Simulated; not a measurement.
Problem. The curium ion Cm3+, configuration [Hg] 5f7 6p4 6d2 (not the ground configuration). Method: scalar-relativistic Kohn-Sham, SCAN, spin-unpolarised, spherical densities, finite nucleus; meta-GGA in the generalised Kohn-Sham scheme; Fermi nuclear charge, rms radius 5.8153 fm; computed with a radial shooting solver on a logarithmic mesh with Libxc functionals. Some entries of the table are withheld. Estimate them.

orbital,occ.,eigenvalue (hartree),<r> (bohr),<1/r> (bohr^-1)
1s,2,-4735.822,0.01280,132.6
2s,2,-902.6479,(1),31.32
2p,6,-738.6724,0.05064,25.52
3s,2,-232.5638,0.1386,11.50
3p,6,-187.3360,0.1438,9.886
3d,10,-150.4517,0.1312,9.114
4s,2,-61.95691,0.2987,5.027
4p,6,-47.15918,0.3234,4.381
4d,10,-33.06087,0.3349,3.954
4f,14,-18.49671,0.3276,3.612
5s,2,-14.97061,0.6143,2.293
5p,6,-10.31201,0.6921,1.971
5d,10,(2),0.8036,1.652
6s,2,-3.12874,1.334,0.9908
6p,4,(3),1.625,(4)
5f,7,-1.29957,1.170,1.125
6d,2,-0.93558,2.286,(5)

Solution. 
(1) 2s <r> (bohr): 0.05369
(2) 5d eigenvalue (hartree): -5.58754
(3) 6p eigenvalue (hartree): -1.98448
(4) 6p <1/r> (bohr^-1): 0.7943
(5) 6d <1/r> (bohr^-1): 0.5530

Run time: the calculation behind this took 0.21 s on one thread (processor not recorded).
